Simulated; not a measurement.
The first iterations of a band of C$_{2}$H$_{5}$NOSn (10 atoms, charge 0, multiplicity 1).

Computed with RKS PBE-D4/def2-SVP.

* movable images: 5
* climbing image: yes
* spring: 5.0 eV/Å²
* optimiser: quadratic models (default)
* start path: through a guess of the saddle point
* force threshold: 0.05 eV/Å
* iteration limit: 60
* end points: relaxed

Initial state:

```xyz
10
Properties=species:S:1:pos:R:3
C 0.908 0.896 -0.189
C 1.137 0.138 0.916
O 0.324 -0.916 1.255
Sn -1.178 -0.981 -0.139
N -0.142 0.551 -1.083
H 1.553 1.749 -0.454
H 1.976 0.309 1.609
H -1.089 -2.478 -0.990
H -2.752 -0.674 0.545
H -0.653 1.354 -1.464
```

Final state:

```xyz
10
Properties=species:S:1:pos:R:3
C 0.926 0.982 -0.438
C 1.628 0.519 0.705
O 1.191 -0.668 1.135
Sn -1.448 -0.966 0.397
N -0.351 0.617 -0.632
H 1.349 1.829 -1.006
H 1.460 -0.785 2.071
H -0.835 -2.327 -0.545
H -2.919 -0.546 -0.521
H -0.917 1.294 -1.161
```

| iteration | highest image above the first end (eV) | largest band force component (eV/Å) |
| --- | --- | --- |
| 1 | 4.015 | 5.065 |
| 2 | 3.598 | 2.123 |
| 3 | 3.444 | 1.994 |
| 4 | 3.271 | 1.197 |
| 5 | 3.241 | 1.441 |
| 6 | 3.073 | 1.017 |
| 7 | 3.064 | 0.814 |
| 8 | 3.019 | 1.198 |
| 9 | 3.302 | 1.074 |
| 10 | 3.440 | 0.544 |

Question: Does the band converge within its limit, and where does its top end?

Answer: The forces met the threshold. It ended after 31 iterations with the highest image 3.392 eV above the first end. The profile has 2 maxima (images 2, 4) with wells between them (image 3): this band takes more than one step, which may be the mechanism or a detour left from its start path. Neighbouring images differ by up to 3.1 eV, so the band resolves the path poorly. A vibrational analysis at the climbing image gives one clearly imaginary mode, 1680i cm⁻¹: a first-order saddle point. The orbitals stay closed-shell, which can raise the energy where a bond breaks towards radicals; this wasn't checked here.

Run time: 6.8 min on 2 threads of AMD EPYC 7B13 (Zen 3) (shared host), peak memory 0.23 GiB.
